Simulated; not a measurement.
Task: Db IX, configuration [Rn] 5f11. All-electron calculation, Dirac Kohn-Sham, PBE, spin-unpolarised, spherical densities, finite nucleus; open shells fill j = l - 1/2 first; Fermi nuclear charge, rms radius 5.96 fm (estimated from 0.836 A^(1/3) + 0.57 fm). Program: a radial shooting solver on a logarithmic mesh with Libxc functionals. Some entries of the table are withheld. Estimate them.

orbital  occ.  eigenvalue (hartree)  <r> (bohr)
1s1/2       2             -5923.941     0.01106
2s1/2       2                   (1)     0.04547
2p1/2       2             -1137.010     0.03592
2p3/2       4             -858.7780     0.04810
3s1/2       2             -311.0209      0.1195
3p1/2       2             -294.9018      0.1111
3p3/2       4             -228.6319      0.1328
3d3/2       4             -203.3630      0.1136
3d5/2       6             -191.1668      0.1197
4s1/2       2             -88.58412         (2)
4p1/2       2             -80.90391      0.2531
4p3/2       4             -62.51659      0.2936
4d3/2       4             -50.47826      0.2860
4d5/2       6             -47.31916      0.2973
4f5/2       6             -31.47176      0.2780
4f7/2       8             -30.56903      0.2833
5s1/2       2                   (3)      0.5153
5p1/2       2             -21.35850      0.5272
5p3/2       4             -16.35430      0.6089
5d3/2       4             -11.52667      0.6534
5d5/2       6             -10.78649      0.6792
6s1/2       2              -7.17774       1.064
6p1/2       2              -6.04702         (4)
5f5/2       6              -5.23944         (5)
5f7/2       5              -5.09984         (6)
6p3/2       4              -4.99808         (7)
6d3/2       0                   (8)       1.573
6d5/2       0                   (9)       1.628
7s1/2       0              -3.12213       2.087

Result: 
(1) 2s1/2 eigenvalue (hartree): -1170.849
(2) 4s1/2 <r> (bohr): 0.2569
(3) 5s1/2 eigenvalue (hartree): -24.65113
(4) 6p1/2 <r> (bohr): 1.139
(5) 5f5/2 <r> (bohr): 0.8248
(6) 5f7/2 <r> (bohr): 0.8421
(7) 6p3/2 <r> (bohr): 1.323
(8) 6d3/2 eigenvalue (hartree): -3.56615
(9) 6d5/2 eigenvalue (hartree): -3.44405

The calculation behind this needed 0.21 s (wall time) on one thread (processor not recorded).
